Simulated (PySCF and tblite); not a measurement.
Values are calculated unless marked as measured or tabulated.
cis-1,3-dimethylcyclohexane, C8H16, numbered as in [CH3:1][C@@H:2]1[CH2:3][CH2:4][CH2:5][C@H:6]([CH3:7])[CH2:8]1.

Conformers came from 90 starts (ETKDG and KDG, MMFF94s, GFN2-xTB); geometries are PBE0-D3(BJ)/def2-SVP. Energies: PBE0-D3(BJ)/def2-SVPD (IEF-PCM, chloroform), with GFN2-xTB thermal terms (modes under about 100 cm⁻¹ blended into free rotors). Symmetry numbers and mirror images are counted. Conformers within 3 kcal/mol (GFN2-xTB free energy) were kept, 6 at most. GIAO shieldings: wB97X-D/pcSseg-1 (IEF-PCM, chloroform). Shifts are against TMS (¹H), TMS (¹³C) at the same level; of two unlike H on one atom, a is the less shielded. Codes: tblite and PySCF.

Task: What shifts does this protocol give at 298.15 K under fast conformational exchange?

Result: ¹H: 1.56 (H4a, 1H), 1.42 (H3a/H5a, 2H), 1.39 (H8a, 1H), 1.18 (H4b, 1H), 1.03 (H2/H6, 2H), 0.91 (H1/H7, 6H), 0.62 (H3b/H5b, 2H), 0.34 (H8b, 1H) ppm. ¹³C: 45.4 (C8), 36.5 (C3/C5), 34.1 (C2/C6), 28.5 (C4), 24.9 (C1/C7) ppm.

Shifts are unscaled: against experiment ¹³C can be off by 15 ppm or more and ¹H by 0.8 ppm.

Cost: the run behind this (24 atoms in its input) took 3.5 min of wall time on one thread of Arm Neoverse V1. The host was shared with other jobs.
